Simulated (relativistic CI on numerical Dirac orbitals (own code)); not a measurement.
Sg5+ (6d) in a crystal field

Calculated by Dirac-Coulomb-Breit CI, separate exchange-only KLI orbitals for each configuration, model QED (radiative potential, 1s self-energy scaled to tabulated hydrogen-like ionisation energies), one configuration in a parametric crystal field, unscaled Slater integrals (own radial code).

Field parameters in Wybourne normalisation: D3d B²₀ = −7Dσ, B⁴₀ = −14Dq − 21Dτ, B⁴₃ = −14√(10/7) Dq; D4h B²₀ = −7Ds, B⁴₀ = 21(Dq − Dt), B⁴₄ = 21√(5/14) Dq; Td as Oh with Dq negative (B⁴₀ = 21Dq, B⁴₄ = √(5/14) B⁴₀). The field is a parameter set, without covalency.

S is read from ⟨S²⟩ = S(S + 1).

Powder χT (cm³ K mol⁻¹) by Van Vleck's formula, with temperature-independent terms:

| Field | 2 K | 5 K | 10 K | 20 K | 50 K | 100 K | 200 K | 300 K |
| --- | --- | --- | --- | --- | --- | --- | --- | --- |
| D3d, 10Dq = 34400, Dσ = -1190, Dτ = 110 cm⁻¹ | 0.0361 | 0.0363 | 0.0366 | 0.0372 | 0.0389 | 0.0418 | 0.0476 | 0.0534 |
| D4h, 10Dq = 31050, Ds = 280, Dt = 520 cm⁻¹ | 0.0351 | 0.0354 | 0.0359 | 0.0368 | 0.0396 | 0.0442 | 0.0534 | 0.0626 |
| Td, 10Dq = -19400 cm⁻¹ | 0.152 | 0.152 | 0.152 | 0.152 | 0.153 | 0.155 | 0.158 | 0.162 |

(1) For D4h, 10Dq = 31050, Ds = 280, Dt = 520 cm⁻¹: what effective moment follows at 300 K?

Answers

(1) μ_eff = √(8χT) = 0.71 μB. The ground level has S = 0.50; the spin-only moment for S = 1/2 is 1.73 μB. The difference comes from the orbital moment, spin-orbit mixing of terms and temperature-independent paramagnetism, all larger in this ionic model than in covalent complexes.
